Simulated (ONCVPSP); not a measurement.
## What the settings do to the ONCV potential of U

Base potential:

uranium (U), optimised norm-conserving Vanderbilt (ONCV), made with ONCVPSP 4.0.1 (PBE, fully relativistic). Core [Xe] 4f14 5d10, reference 5f3 6s2 6p6 6d2 7s1. Waves: 6s+7s: rc 2.25 bohr, ncon 5, nbas 10, qcut 5.2 1/bohr, 2 projectors; 6p: rc 2.55 bohr, ncon 4, nbas 8, qcut 4.7 1/bohr, 3 projectors, debl 2.7 Ha; 6d: rc 2.75 bohr, ncon 4, nbas 7, qcut 3.2 1/bohr, 1 projector; 5f: rc 1.90 bohr, ncon 4, nbas 8, qcut 8.5 1/bohr, 3 projectors, debl 1.8 Ha. Local part: polynomial inside 1.20 bohr (lpopt 5, dvloc0 2 Ha). Core correction: Teter function, fcfact 2.5, rcfact 1.

Open shells are filled in proportion to 2j + 1.

Cutoffs, loose and tight: the cutoffs (Ha) at which the residual kinetic energy of the hardest occupied pseudo-wave falls to 1 and 0.1 mHa per electron. They do not see the model core or the augmentation charge, which bear on the density cutoff. Test errors are all-electron minus pseudo excitation energies from the reference, over the configurations 5f3 6s2 6p6 6d1 7s2; 5f3 6s2 6p6 6d1 7s1; 5f3 6s2 6p6 6d1 7s0; 5f3 6s2 6p6 6d2 7s0. A dash means not determined; rows that change the core or the reference have their own tests.

A true bound ghost makes a file unfit for plane-wave use even where its test errors are small: the radial tests pick states by their node count and pass the ghost by.

```tsv
change	outcome	cutoff, loose	cutoff, tight	bound ghosts	GHOST(+) flags above zero	largest test error (meV)
base	generated	30 Ha	34 Ha	s	p3/2, d5/2, f7/2, p1/2, d3/2, f5/2	+5.8
p: debl 4.9	generated	30 Ha	34 Ha	s	p3/2, d5/2, f7/2, p1/2, d3/2, f5/2	+5.9
core correction Teter function, fcfact 2.5, rcfact 1.52	generated	30 Ha	34 Ha	s	p3/2, d5/2, f7/2, p1/2, d3/2, f5/2	-5.6
d: rc 3.6	generated	30 Ha	34 Ha	s	p3/2, d5/2, f7/2, p1/2, d3/2, f5/2	+5.2
p: qcut 5.6	generated	30 Ha	34 Ha	s	p3/2, d5/2, f7/2, p1/2, d3/2, f5/2	+6.1
p: ncon 3, nbas 7	generated	30 Ha	34 Ha	s	p3/2, d5/2, f7/2, p1/2, d3/2, f5/2	+5.7
f: nproj 2	generated	30 Ha	34 Ha	s	p3/2, d5/2, p1/2, d3/2	+5.8
```

Time and hardware: 7 timed runs behind this took 21 to 27 s of wall time each (median 23 s), on one thread (processor not recorded).
